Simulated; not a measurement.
Values are calculated unless marked as measured or tabulated.
All-electron atom: At22+ in [Kr] 4d10 4f14 5s2 5p1 (the NIST ground configuration). Level of theory: Dirac Kohn-Sham, LB94 model potential, spin-unpolarised, spherical densities, finite nucleus; open shells fill j = l - 1/2 first; Fermi nuclear charge, rms radius 5.5391 fm (a radial shooting solver on a logarithmic mesh with Libxc functionals).

X-ray form factor f0, the Fourier transform of the density (f0(0) = 63):

sin(theta)/lambda (1/angstrom),f0 (electrons)
0.05,62.850
0.1,62.404
0.15,61.673
0.2,60.675
0.25,59.436
0.3,57.983
0.4,54.569
0.5,50.704
0.6,46.649
0.8,38.775
1,32.006
1.25,25.536
1.5,21.050
2,15.993

Run time: the run behind this took 0.24 s of wall time on one thread (processor not recorded).
